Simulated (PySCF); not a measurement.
**C$_{5}$H$_{8}$F$_{3}$OP: full NMR table**

```yaml
Formula: C5H8F3OP
SMILES: C[P@@]1(=O)CC[C@H]1C(F)(F)F
InChI: InChI=1S/C5H8F3OP/c1-10(9)3-2-4(10)5(6,7)8/h4H,2-3H2,1H3/t4-,10+/m0/s1
Point_group_of_the_computed_structure: C1
Carbon_signals: 5
Proton_signals: 6
```

Numbering as in the mapped SMILES `[CH3:1][P@@:2]1(=[O:3])[CH2:4][CH2:5][C@H:6]1[C:7]([F:8])([F:9])[F:10]`. Hydrogens are named by the atom that carries them. Ha(C4), Ha(C5) are cis to C7 on the ring; Hb(C4), Hb(C5) are trans to C7 on the ring.

- GIAO PBE0/pcSseg-1 shieldings
- GFN2-xTB geometry
- run in PySCF
- a single conformation, gas phase, non-relativistic, one averaged value for each set of equivalent atoms

Chemical shifts δ = σref − σ; 1H (σref 31.72), 13C (σref 186.93) vs TMS; 19F (σref 170.95) against CFCl3; H3PO4 for 31P (σref 318.38); H2O for 17O (σref 336.08), all at this level.

```tsv
carbon	δC, type	δH (multiplicity)	HMBC from (2–3 bonds)	span of the C tensor (ppm)
C1	17.7, CH3	1.61 (m)	H(C6), Hb(C4), Ha(C4)	34
C4	38.3, CH2	Ha(C4) 2.28 (m); Hb(C4) 2.60 (m)	H(C6), Hb(C5), Ha(C5), H(C1)	62
C5	12.1, CH2	Hb(C5) 2.10 (m); Ha(C5) 1.69 (m)	H(C6), Hb(C4), Ha(C4)	18
C6	59.1, CH	3.53 (m)	Hb(C4), Ha(C4), Hb(C5), Ha(C5), H(C1)	61
C7	134.4, C	–	H(C6), Hb(C5), Ha(C5)	7
```

Other nuclei:
```json
{"atoms": "F8/F9/F10", "nucleus": "19F", "environment": "fluorine of a CF3 group", "δ (ppm)": "-79.8", "σ (ppm)": "250.7"}
{"atoms": "P2", "nucleus": "31P", "environment": "phosphorus bonded to 3 C, O, in a 4-membered ring", "δ (ppm)": "14.8", "σ (ppm)": "303.6"}
{"atoms": "O3", "nucleus": "17O", "environment": "P=O oxygen", "δ (ppm)": "169.9", "σ (ppm)": "166.2"}
```

δC 134.4: CF3 carbon; 3 electronegative neighbours deshield it. δC 59.1: sp3 CH bonded to P. δC 38.3: sp3 CH2 bonded to P. δC 12.1: sp3 CH2 in a ring; a saturated carbon with 2 carbon neighbours and no heteroatom attached. δH 2.60, 2.28: hydrogen on an sp3 CH2 bonded to P.

Splittings by 19F and 31P in the carbon and heteronuclear signals aren't shown, as no couplings were computed. Shifts are as computed. Against solution values, carbons near 30 ppm lie about +3 ppm off and those near 130 ppm about +5 ppm. Of 1211 compounds with measured shifts, 218 miss one by over three times the rms of a fit or turn the order of signals round; such compounds aren't used in these exercises. Unscaled 19F shifts against computed CFCl3 carry errors that often reach 10 to 50 ppm. Experimental scales use liquid or dissolved standards, which lie at an offset from isolated H2O (liquid H2O: subtract about 36 ppm) and H3PO4. Multiplicities follow the n + 1 count of equivalent neighbours, as no J values were calculated; m marks all less simple cases, F and P coupling included.

Run time: the PBE0/pcSseg-1 NMR shielding run behind this (18 atoms in its input) took 42 s of wall time on one thread of Arm Neoverse V2, with a peak memory of 1.1 GiB. The host was shared with other jobs.
